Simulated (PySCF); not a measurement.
The aim was a calculation of HTe (SMILES [TeH]), doublet, geometry from GFN2-xTB (core potentials on Te) with PBE0/def2-TZVP, IEF-PCM(water) in PySCF.

PySCF was given this input:
```python
from pyscf import gto, scf, dft, solvent

mol = gto.M(
    atom='''
Te   -0.000000   -0.000000   -0.031107
H     0.000000    0.000000    1.617561
''',
    basis='def2-tzvp',
    ecp={'Te': 'def2-tzvp'},
    charge=0,
    spin=1,
    verbose=4,
)

mf = dft.UKS(mol)
mf.xc = 'pbe0'
mf = mf.PCM()
mf.with_solvent.method = 'IEF-PCM'
mf.with_solvent.eps = 1.78
mf.kernel()
```

It wrote (shortened):

```
PySCF version 2.14.0

[INPUT] verbose = 4
[INPUT] num. atoms = 2
[INPUT] num. electrons = 25
[INPUT] charge = 0
[INPUT] spin (= nelec alpha-beta = 2S) = 1
[INPUT] symmetry False subgroup None
[INPUT] Mole.unit = angstrom
[INPUT] Symbol           X                Y                Z      unit          X                Y                Z       unit  Magmom
[INPUT]  1 Te     0.000000000000   0.000000000000  -0.031107000000 AA    0.000000000000   0.000000000000  -0.058783710557 Bohr   0.0
[INPUT]  2 H      0.000000000000   0.000000000000   1.617561000000 AA    0.000000000000   0.000000000000   3.056747279778 Bohr   0.0

nuclear repulsion = 7.70334176564354
number of shells = 20
number of NR pGTOs = 100
number of NR cGTOs = 56
basis = def2-tzvp
ecp = {'Te': 'def2-tzvp'}

******** <class 'pyscf.solvent._attach_solvent.PCMUKS'> ********
method = PCMUKS
initial guess = minao
damping factor = 0
level_shift factor = 0
DIIS = <class 'pyscf.scf.diis.CDIIS'>
diis_start_cycle = 1
diis_space = 8
diis_damp = 0
SCF conv_tol = 1e-09
SCF conv_tol_grad = None
SCF max_cycles = 50
direct_scf = True
direct_scf_tol = 1e-13
number electrons alpha = 13  beta = 12
XC library pyscf.dft.libxc version 7.1.2
    S. Lehtola, C. Steigemann, M. J. T. Oliveira, and M. A. L. Marques,  SoftwareX 7, 1–5 (2018)
XC functionals = pbe0
    C. Adamo and V. Barone,  J. Chem. Phys. 110, 6158 (1999)
    M. Ernzerhof and G. E. Scuseria,  J. Chem. Phys. 110, 5029 (1999)
radial grids:
    Treutler-Ahlrichs [JCP 102, 346 (1995); DOI:10.1063/1.469408] (M4) radial grids

becke partition: Becke, JCP 88, 2547 (1988); DOI:10.1063/1.454033
pruning grids: <function nwchem_prune>
grids dens level: 3
symmetrized grids: False
atomic radii adjust function: <function treutler_atomic_radii_adjust>
small_rho_cutoff = 0
******** <class 'pyscf.solvent.pcm.PCM'> (In testing) ********

WARN: PCM is an experimental feature. It is still in testing.
Features and APIs may be changed in the future.

lebedev_order = 29 (302 grids per sphere)
eps = 1.78
frozen = False
Set gradient conv threshold to 3.16228e-05
tot grids = 31768
PCM E_diel = -0.0882369260327671
Solvent Energy = -0.0882369260327671
init E= -226.87742818264

PCM E_diel = -0.00691158777253132
Solvent Energy = -0.00691158777253132
cycle= 1 E= -267.321199007462  delta_E= -40.4  |g|= 1.98  |ddm|= 19.4
PCM E_diel = -0.00675948787900141
Solvent Energy = -0.00675948787900141
cycle= 2 E= -267.55864270169  delta_E= -0.237  |g|=    2  |ddm|= 5.71
PCM E_diel = -0.000840141946938376
Solvent Energy = -0.000840141946938376
cycle= 3 E= -268.602071670134  delta_E= -1.04  |g|= 0.0718  |ddm|=  2.3
PCM E_diel = -0.00072381237489533
Solvent Energy = -0.00072381237489533
cycle= 4 E= -268.602439896409  delta_E= -0.000368  |g|= 0.0595  |ddm|= 0.0922
PCM E_diel = -0.00074781431921839
Solvent Energy = -0.00074781431921839
cycle= 5 E= -268.603450245595  delta_E= -0.00101  |g|= 0.00302  |ddm|= 0.0422
PCM E_diel = -0.000744056142826298
Solvent Energy = -0.000744056142826298
cycle= 6 E= -268.603455418168  delta_E= -5.17e-06  |g|= 0.000727  |ddm|= 0.00674
PCM E_diel = -0.000743111885782729
Solvent Energy = -0.000743111885782729
cycle= 7 E= -268.603455878969  delta_E= -4.61e-07  |g|= 0.000147  |ddm|= 0.00191
PCM E_diel = -0.000743381221750026
Solvent Energy = -0.000743381221750026
cycle= 8 E= -268.603455932936  delta_E= -5.4e-08  |g|= 5.55e-05  |ddm|= 0.000497
PCM E_diel = -0.000743226709933336
Solvent Energy = -0.000743226709933336
cycle= 9 E= -268.60345594011  delta_E= -7.17e-09  |g|= 2.13e-05  |ddm|= 0.000186
PCM E_diel = -0.000743286972093164
Solvent Energy = -0.000743286972093164
cycle= 10 E= -268.603455940959  delta_E= -8.5e-10  |g|= 3.5e-06  |ddm|= 7.08e-05
PCM E_diel = -0.000743276464886132
Solvent Energy = -0.000743276464886132
Extra cycle  E= -268.603455940974  delta_E= -1.44e-11  |g|= 3.15e-06  |ddm|= 9.72e-06
converged SCF energy = -268.603455940974  <S^2> = 0.75400301  2S+1 = 2.003999
```

Question: Find the mistake and give the fix.

Answer: The optical dielectric constant of water was typed for the static one. The run ends without an error, but with the wrong result: -268.60346 Eh against -268.60500 Eh for the correct input (0.97 kcal/mol). Mend: 78.3553.
```diff
 mf.with_solvent.method = 'IEF-PCM'
-mf.with_solvent.eps = 1.78
+mf.with_solvent.eps = 78.3553
 mf.kernel()
```
